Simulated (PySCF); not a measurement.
Species: `Cc1pcpcc1C#N`. The columns A, B, C and D hold Mulliken, IAO, Hirshfeld and ESP-fitted charges (e) of one PBE0/pcSseg-1 density (PySCF), in a shuffled order. Coordinates in Å (GFN2-xTB); the density's dipole moment is (1.77, -1.75, 0.76) D.

```csv
atom,x,y,z,A,B,C,D
C1,-1.588,-1.248,0.173,-0.427,-0.606,-0.119,-0.146
C2,-0.236,-0.594,0.145,-0.179,+0.569,-0.028,-0.531
P3,1.108,-1.605,0.614,+0.417,-0.249,+0.128,+0.542
C4,2.476,-0.559,0.479,-0.620,+0.050,-0.162,-0.691
P5,2.632,1.098,0.005,+0.431,-0.201,+0.127,+0.515
C6,0.993,1.536,-0.337,-0.359,+0.197,-0.090,-0.302
C7,-0.148,0.744,-0.244,-0.027,-0.600,+0.011,-0.043
C8,-1.361,1.397,-0.593,+0.135,+0.515,+0.085,+0.103
N9,-2.328,1.942,-0.880,-0.230,-0.472,-0.206,-0.228
H10,-1.497,-2.297,0.455,+0.156,+0.173,+0.046,+0.132
H11,-2.243,-0.751,0.889,+0.168,+0.182,+0.054,+0.156
H12,-2.069,-1.188,-0.803,+0.168,+0.182,+0.053,+0.157
H13,3.417,-1.037,0.742,+0.184,+0.144,+0.046,+0.187
H14,0.844,2.560,-0.666,+0.183,+0.117,+0.056,+0.149
```

Question: Which column most likely holds the ESP-fitted charges?

Answer: B. Σ q r misses the density's dipole by 0.05 D (B), 0.42 D (C), 1.23 D (A), 1.75 D (D). Charges fitted to the outside potential are the only set here that is tied to the molecule's multipoles.

Question: And the Hirshfeld charges?

Answer: C. The mean sizes are 0.087 e (C), 0.263 e (A), 0.277 e (D), 0.304 e (B), and Hirshfeld charges are commonly the smallest of these schemes.

As computed, A = IAO, B = ESP-fitted, C = Hirshfeld, D = Mulliken. Hydrogens on carbon: IAO +0.16 to +0.18, ESP-fitted +0.12 to +0.18, Hirshfeld +0.05 to +0.06, Mulliken +0.13 to +0.19 e.

The Mulliken scheme counts on each atom the diagonal of the density matrix times the overlap matrix over that atom's basis functions. The ESP scheme is a least-squares fit of atom-centred charges to the potential on four shells outside the van der Waals surface, with the total charge fixed.

Isolated species at its GFN2-xTB geometry, gas phase.

The PBE0/pcSseg-1 NMR shielding run behind this (14 atoms in its input) took 44 s of wall time on one thread (processor not recorded).
